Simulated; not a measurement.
# Nudged elastic band run: AlBH₅NSiZn

Input file:

```yaml
crystal:
  periodic: [false, false, false]
  atoms:
    - { symbol: "N", position_ang: [-2.627853, 0.933118, -0.092274] }
    - { symbol: Al, position_ang: [-0.919989, 0.476926, -0.224457] }
    - { symbol: Si, position_ang: [0.986315, -1.322103, 1.091479] }
    - { symbol: B, position_ang: [0.958703, -0.085291, -0.290572] }
    - { symbol: Zn, position_ang: [2.434923, 0.574134, -1.491358] }
    - { symbol: H, position_ang: [-3.395328, 0.488959, -0.591937] }
    - { symbol: H, position_ang: [-2.991237, 1.66694, 0.511704] }
    - { symbol: H, position_ang: [-0.182208, -1.717033, 1.946037] }
    - { symbol: H, position_ang: [2.164225, -2.111964, 1.572844] }
    - { symbol: H, position_ang: [3.572438, 1.096305, -2.431466] }
basis:
  gaussian: { orbitals: def2-SVP }
hamiltonian:
  xc: b3lyp
neb:
  order_check: false
  images: 7
  f_tol: 0.05
  max_iterations: 35
  final_atoms:
    - { symbol: "N", position_ang: [-1.97825572, 0.7501902, -0.25006427] }
    - { symbol: Al, position_ang: [-0.61950126, -0.26603105, 0.26828443] }
    - { symbol: Si, position_ang: [0.68600432, -1.39586889, 2.07391703] }
    - { symbol: B, position_ang: [1.2177802, -1.04181626, 0.23190333] }
    - { symbol: Zn, position_ang: [1.70906549, 0.45783911, -1.11039588] }
    - { symbol: H, position_ang: [-2.25070152, 0.9308031, -1.21172236] }
    - { symbol: H, position_ang: [-2.63821002, 1.18901593, 0.3863098] }
    - { symbol: H, position_ang: [-0.59343769, -0.2983824, 2.01787232] }
    - { symbol: H, position_ang: [2.05899142, -1.74346491, -0.28989148] }
    - { symbol: H, position_ang: [2.40825378, 1.41770618, -2.11621291] }
  initial_path:
    images:
      - { positions_ang: [[-2.627853, 0.933118, -0.092274], [-0.919989, 0.476926, -0.224457], [0.986315, -1.322103, 1.091479], [0.958703, -0.085291, -0.290572], [2.434923, 0.574134, -1.491358], [-3.395328, 0.488959, -0.591937], [-2.991237, 1.66694, 0.511704], [-0.182208, -1.717033, 1.946037], [2.164225, -2.111964, 1.572844], [3.572438, 1.096305, -2.431466]] }
      - { positions_ang: [[-2.51317754, 0.96472549, -0.18534184], [-0.86280897, 0.37541172, -0.20886556], [1.05422506, -1.34039801, 1.25631418], [0.96426997, -0.31582678, -0.23017145], [2.31363641, 0.50013862, -1.42991442], [-3.11300156, 0.79657944, -0.75391756], [-3.00413136, 1.52844858, 0.39899229], [-0.0715254, -1.68025196, 2.17104697], [2.09724462, -2.07039881, 1.32237377], [3.13525778, 1.24156271, -2.34051638]] }
      - { positions_ang: [[-2.39850209, 0.99633299, -0.27840967], [-0.80562894, 0.27389744, -0.19327411], [1.12213511, -1.35869302, 1.42114935], [0.96983694, -0.54636256, -0.16977091], [2.19234983, 0.42614323, -1.36847085], [-2.83067513, 1.10419987, -0.91589813], [-3.01702572, 1.38995716, 0.28628058], [0.03915719, -1.64347091, 2.39605695], [2.03026424, -2.02883363, 1.07190355], [2.69807757, 1.38682041, -2.24956677]] }
      - { positions_ang: [[-2.28382663, 1.02794048, -0.37147751], [-0.74844892, 0.17238316, -0.17768267], [1.19004517, -1.37698802, 1.58598453], [0.97540392, -0.77689834, -0.10937036], [2.07106324, 0.35214785, -1.30702727], [-2.54834869, 1.41182031, -1.07787869], [-3.02992008, 1.25146575, 0.17356887], [0.14983979, -1.60668987, 2.62106692], [1.96328385, -1.98726844, 0.82143332], [2.26089735, 1.53207812, -2.15861715]] }
      - { positions_ang: [[-2.16915117, 1.05954797, -0.46454534], [-0.69126889, 0.07086888, -0.16209122], [1.25795523, -1.39528303, 1.7508197], [0.98097089, -1.00743411, -0.04896982], [1.94977665, 0.27815247, -1.24558369], [-2.26602225, 1.71944074, -1.23985925], [-3.04281444, 1.11297433, 0.06085717], [0.26052238, -1.56990882, 2.8460769], [1.89630347, -1.94570325, 0.57096309], [1.82371713, 1.67733583, -2.06766753]] }
      - { positions_ang: [[-2.12142731, 0.98220853, -0.41092507], [-0.67332698, -0.0133561, -0.05449731], [1.1149675, -1.3954295, 1.83159403], [1.04017322, -1.01602965, 0.02124847], [1.88959886, 0.32307413, -1.21178674], [-2.26219207, 1.52228133, -1.23282503], [-2.94166334, 1.13198473, 0.14222032], [0.04703236, -1.25202722, 2.63902575], [1.93697546, -1.89514367, 0.35574945], [1.9698513, 1.61242841, -2.07980388]] }
      - { positions_ang: [[-2.07370345, 0.90486909, -0.35730481], [-0.65538508, -0.09758109, 0.0530966], [0.97197977, -1.39557596, 1.91236836], [1.09937554, -1.02462519, 0.09146675], [1.82942107, 0.36799579, -1.17798979], [-2.25836189, 1.32512192, -1.2257908], [-2.84051223, 1.15099513, 0.22358348], [-0.16645766, -0.93414561, 2.43197461], [1.97764745, -1.84458408, 0.14053581], [2.11598546, 1.547521, -2.09194022]] }
      - { positions_ang: [[-2.02597959, 0.82752964, -0.30368454], [-0.63744317, -0.18180607, 0.16069051], [0.82899205, -1.39572243, 1.9931427], [1.15857787, -1.03322072, 0.16168504], [1.76924328, 0.41291745, -1.14419283], [-2.25453171, 1.12796251, -1.21875658], [-2.73936112, 1.17000553, 0.30494664], [-0.37994767, -0.61626401, 2.22492346], [2.01831944, -1.7940245, -0.07467783], [2.26211962, 1.48261359, -2.10407657]] }
      - { positions_ang: [[-1.97825572, 0.7501902, -0.25006427], [-0.61950126, -0.26603105, 0.26828443], [0.68600432, -1.39586889, 2.07391703], [1.2177802, -1.04181626, 0.23190333], [1.70906549, 0.45783911, -1.11039588], [-2.25070152, 0.9308031, -1.21172236], [-2.63821002, 1.18901593, 0.3863098], [-0.59343769, -0.2983824, 2.01787232], [2.05899142, -1.74346491, -0.28989148], [2.40825378, 1.41770618, -2.11621291]] }
```

Run as:

```bash
$ dft run input.yaml --threads 2 --pin off --max-ram 3072MiB --backend cpu --events-out ev --progress --plain --runs-dir out
```

Output, in part (warnings, iteration lines):

```
NEB end point (image 0): max|allowed force component| = 1.927e-2 eV/Å (the criterion of neb.relax_end_points is 1.000e-2)
NEB end point (image 8): max|allowed force component| = 1.271e-2 eV/Å (the criterion of neb.relax_end_points is 1.000e-2)
NEB iter   1: max|band force component| = 2.176e1 eV/Å  barrier→ = 5.4710 eV  barrier← = 5.8917 eV  Δτ_max = 0.1986 Å  (270 SCF iters)
NEB iter   2: max|band force component| = 3.786e0 eV/Å  barrier→ = 2.3819 eV  barrier← = 2.8026 eV  Δτ_max = 0.1972 Å  (235 SCF iters)
NEB iter   3: max|band force component| = 1.664e0 eV/Å  barrier→ = 1.8968 eV  barrier← = 2.3175 eV  Δτ_max = 0.2000 Å  (224 SCF iters)
NEB iter   4: max|band force component| = 7.502e-1 eV/Å  barrier→ = 1.8520 eV  barrier← = 2.2727 eV  Δτ_max = 0.1952 Å  (222 SCF iters)
NEB iter   5: max|band force component| = 5.805e-1 eV/Å  barrier→ = 1.8244 eV  barrier← = 2.2451 eV  Δτ_max = 0.1950 Å  (220 SCF iters)
NEB iter   6: max|band force component| = 2.438e-1 eV/Å  barrier→ = 1.7397 eV  barrier← = 2.1605 eV  CI = image 4  Δτ_max = 0.2000 Å  (225 SCF iters)
NEB iter   7: max|band force component| = 7.555e0 eV/Å  barrier→ = 1.8986 eV  barrier← = 2.3194 eV  CI = image 1  Δτ_max = 0.1029 Å  (227 SCF iters)
NEB iter   8: max|band force component| = 6.323e0 eV/Å  barrier→ = 1.6534 eV  barrier← = 2.0741 eV  CI = image 4  Δτ_max = 0.2000 Å  (223 SCF iters)
NEB iter   9: max|band force component| = 1.396e0 eV/Å  barrier→ = 1.5972 eV  barrier← = 2.0180 eV  CI = image 4  Δτ_max = 0.2000 Å  (222 SCF iters)
NEB iter  10: max|band force component| = 5.412e-1 eV/Å  barrier→ = 1.5338 eV  barrier← = 1.9546 eV  CI = image 4  Δτ_max = 0.2000 Å  (220 SCF iters)
NEB iter  11: max|band force component| = 4.863e-1 eV/Å  barrier→ = 1.4619 eV  barrier← = 1.8826 eV  CI = image 4  Δτ_max = 0.2000 Å  (221 SCF iters)
NEB iter  12: max|band force component| = 8.178e-1 eV/Å  barrier→ = 1.3898 eV  barrier← = 1.8105 eV  CI = image 4  Δτ_max = 0.1000 Å  (219 SCF iters)
NEB iter  13: max|band force component| = 4.221e-1 eV/Å  barrier→ = 1.3544 eV  barrier← = 1.7752 eV  CI = image 4  Δτ_max = 0.2000 Å  (224 SCF iters)
NEB iter  14: max|band force component| = 4.415e-1 eV/Å  barrier→ = 1.2844 eV  barrier← = 1.7051 eV  CI = image 4  Δτ_max = 0.0999 Å  (223 SCF iters)
NEB iter  15: max|band force component| = 3.010e-1 eV/Å  barrier→ = 1.2479 eV  barrier← = 1.6687 eV  CI = image 4  Δτ_max = 0.0998 Å  (224 SCF iters)
NEB iter  16: max|band force component| = 8.536e-1 eV/Å  barrier→ = 1.2087 eV  barrier← = 1.6295 eV  CI = image 4  Δτ_max = 0.0502 Å  (217 SCF iters)
NEB iter  17: max|band force component| = 3.494e-1 eV/Å  barrier→ = 1.1868 eV  barrier← = 1.6075 eV  CI = image 4  Δτ_max = 0.1004 Å  (225 SCF iters)
NEB iter  18: max|band force component| = 4.078e-1 eV/Å  barrier→ = 1.1380 eV  barrier← = 1.5588 eV  CI = image 4  Δτ_max = 0.1004 Å  (223 SCF iters)
NEB iter  19: max|band force component| = 4.717e-1 eV/Å  barrier→ = 1.0788 eV  barrier← = 1.4995 eV  CI = image 4  Δτ_max = 0.1001 Å  (223 SCF iters)
NEB iter  20: max|band force component| = 4.825e-1 eV/Å  barrier→ = 1.0077 eV  barrier← = 1.4284 eV  CI = image 4  Δτ_max = 0.2000 Å  (223 SCF iters)
NEB iter  21: max|band force component| = 7.540e-1 eV/Å  barrier→ = 0.9467 eV  barrier← = 1.3675 eV  CI = image 4  Δτ_max = 0.1002 Å  (214 SCF iters)
NEB iter  22: max|band force component| = 4.172e-1 eV/Å  barrier→ = 0.8975 eV  barrier← = 1.3182 eV  CI = image 4  Δτ_max = 0.0569 Å  (223 SCF iters)
NEB iter  23: max|band force component| = 2.967e-1 eV/Å  barrier→ = 0.8709 eV  barrier← = 1.2916 eV  CI = image 4  Δτ_max = 0.1378 Å  (214 SCF iters)
NEB iter  24: max|band force component| = 3.115e-1 eV/Å  barrier→ = 0.8528 eV  barrier← = 1.2736 eV  CI = image 4  Δτ_max = 0.0692 Å  (216 SCF iters)
NEB iter  25: max|band force component| = 1.129e-1 eV/Å  barrier→ = 0.8492 eV  barrier← = 1.2699 eV  CI = image 4  Δτ_max = 0.1299 Å  (205 SCF iters)
NEB iter  26: max|band force component| = 3.019e-1 eV/Å  barrier→ = 0.8445 eV  barrier← = 1.2652 eV  CI = image 4  Δτ_max = 0.0642 Å  (213 SCF iters)
NEB iter  27: max|band force component| = 6.020e-2 eV/Å  barrier→ = 0.8442 eV  barrier← = 1.2650 eV  CI = image 4  Δτ_max = 0.1305 Å  (207 SCF iters)
NEB iter  28: max|band force component| = 1.631e-1 eV/Å  barrier→ = 0.8439 eV  barrier← = 1.2646 eV  CI = image 4  Δτ_max = 0.0642 Å  (207 SCF iters)
NEB iter  29: max|band force component| = 6.919e-2 eV/Å  barrier→ = 0.8437 eV  barrier← = 1.2644 eV  CI = image 4  Δτ_max = 0.1292 Å  (204 SCF iters)
NEB iter  30: max|band force component| = 1.074e-1 eV/Å  barrier→ = 0.8436 eV  barrier← = 1.2644 eV  CI = image 4  Δτ_max = 0.0650 Å  (195 SCF iters)
NEB iter  31: max|band force component| = 2.001e-1 eV/Å  barrier→ = 0.8436 eV  barrier← = 1.2644 eV  CI = image 4  Δτ_max = 0.0325 Å  (191 SCF iters)
NEB iter  32: max|band force component| = 1.077e-1 eV/Å  barrier→ = 0.8436 eV  barrier← = 1.2644 eV  CI = image 4  Δτ_max = 0.0324 Å  (187 SCF iters)
NEB iter  33: max|band force component| = 9.686e-2 eV/Å  barrier→ = 0.8436 eV  barrier← = 1.2644 eV  CI = image 4  Δτ_max = 0.0324 Å  (187 SCF iters)
NEB iter  34: max|band force component| = 6.244e-2 eV/Å  barrier→ = 0.8436 eV  barrier← = 1.2643 eV  CI = image 4  Δτ_max = 0.0324 Å  (182 SCF iters)
NEB iter  35: max|band force component| = 9.131e-2 eV/Å  barrier→ = 0.8436 eV  barrier← = 1.2643 eV  CI = image 4  Δτ_max = 0.0162 Å  (176 SCF iters)
Error: NEB band did not converge after 35 iterations: max|band force component| = 9.13e-2 eV/Å (threshold 5.0e-2); raise `neb.max_iterations` in a new run, which can start from the last band evaluated (`neb.initial_path`, with `crystal.atoms` and `neb.final_atoms` set to its first and last images), …
```

It did not converge within its limit. The band didn't meet its force threshold, so its energies are provisional: the largest band force was still 0.09 eV/Å, and over the last iterations the top stayed at 0.84 eV. The orbitals stay closed-shell, which can raise the energy where a bond breaks towards radicals; this wasn't checked here.

Final band (atoms are numbered from 1 in the order of the input):

```csv
image,path coordinate (Å),energy (kJ/mol),Si3–H9 (Å),B4–H9 (Å)
0,0.00,0.0,1.50,3.01
1,1.25,7.8,1.50,3.02
2,2.51,6.3,1.50,3.03
3,3.75,18.4,1.48,3.14
4,5.00,81.4,1.55,2.26
5,6.02,31.4,1.77,1.32
6,7.04,1.8,2.33,1.22
7,8.07,-31.2,2.71,1.22
8,9.09,-40.6,2.76,1.21
```

Run time: 14 min on 2 threads of Intel(R) Xeon(R) Platinum 8488C (Sapphire Rapids) (shared host), peak memory 0.33 GiB.
